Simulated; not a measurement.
Harmonic frequencies (cm⁻¹) at PBE0-D4/def2-TZVP from the program: 33, 47, 111, 115, 289, 298, 401, 406, 425, 523, 574, 579, 605, 638, 704, 793, 913, 916, 955, 1382, 1761, 1920, 1958, 2203, 2216, 2849, 3833.

Each molecule was computed in one conformer, which needn't be the lowest.

Question: Which molecule is it?
A. `[SiH3]C[SiH2][SeH]`
B. `FC#[C][GeH2][SiH3]`
C. `O=C[SiH2][SnH2][OH]`
D. `O[Si]1([SnH3])CO1`

Answer: C.

Wall times of runs on species here: PBE0-D4/def2-TZVP vibrational analysis (4 runs), 2.5 to 9.3 min each. They ran on 4 threads of various AMD EPYC, Arm Neoverse and Intel Xeon processors (where recorded). Some shared hosts; development build.
